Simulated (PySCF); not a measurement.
**Fe(SbH3)(CO)4: computed shieldings and shifts**

Fe(SbH3)(CO)4, C4H3FeO4Sb.

Cartesian coordinates in Å; atom numbers follow the order of the lines, from 1:
```xyz
13

Fe    0.003    0.005   -0.605
Sb   -0.016   -0.039    1.872
H     0.816    1.162    2.738
H     0.610   -1.382    2.701
H    -1.490    0.070    2.709
C     0.024    0.039   -2.361
O     0.039    0.058   -3.505
C     1.780    0.001   -0.563
O     2.929    0.001   -0.568
C    -0.878    1.550   -0.555
O    -1.442    2.550   -0.550
C    -0.888   -1.535   -0.622
O    -1.456   -2.531   -0.668
```

GIAO calculations in PySCF 2.14 on the PBE0-D3(BJ)/def2-SVP structure: isolated species, scalar relativity only through the core potential, equivalent atoms averaged; basis pcSseg-1 (pcSseg-2 on Fe, def2-TZVP on Sb).

Task: Give the isotropic shieldings (ppm) with B3LYP, PBE, PBE0.

Result: 
| atoms | environment | B3LYP | PBE | PBE0 |
| --- | --- | --- | --- | --- |
| Fe1 | Fe bonded to 4 C, Sb | -2704 | -1740 | -2789 |
| O7/O9/O11/O13 | oxygen bonded to C | -95.6 | -84.1 | -93.6 |
| C6/C8/C10/C12 | carbon bonded to Fe, O | -54.0 | -36.9 | -49.2 |
| H3/H4/H5 | hydrogen on a Sb bonded to Fe | 26.57 | 25.98 | 26.38 |
| HOMO–LUMO gap (eV) | – | 4.64 | 2.86 | 5.18 |

Task: And the chemical shifts, against references computed in the same way?

Result: 
```json
{"atoms": "O7/O9/O11/O13", "nucleus, reference": "17O, H2O", "B3LYP": "429.7", "PBE": "418.7", "PBE0": "428.2"}
{"atoms": "C6/C8/C10/C12", "nucleus, reference": "13C, TMS", "B3LYP": "233.2", "PBE": "216.9", "PBE0": "233.6"}
{"atoms": "H3/H4/H5", "nucleus, reference": "1H, TMS", "B3LYP": "4.81", "PBE": "5.21", "PBE0": "4.89"}
```

Task: Which part of the shielding of Fe1 depends on the functional?

Result: Diamagnetic: B3LYP 2055, PBE 2056, PBE0 2056 ppm; paramagnetic: B3LYP -4758, PBE -3797, PBE0 -4845 ppm. The diamagnetic part, set mainly by inner electrons, hardly moves; the paramagnetic part goes with low-lying magnetically allowed excitations and carries the spread.

Sb is described by an effective core potential, so it has no shielding of its own here; spin–orbit effects on the atoms bonded to it, which can be large, are absent, and the values of these neighbours are rough. The averaged C atoms aren't alike in the static structure (σ from -70 to -49 ppm); the average presumes fast exchange among these sites. Unscaled 17O shifts of doubly bonded oxygen tend to come out too high, by tens of ppm or more. Experimental scales use liquid or dissolved standards, which lie at an offset from isolated H2O (liquid H2O: subtract about 36 ppm).

Timing: 3 timed runs behind this (inputs of 13 atoms) took 99 s to 4.1 min of wall time each, on one thread of Arm Neoverse V2. The hosts were shared with other jobs.
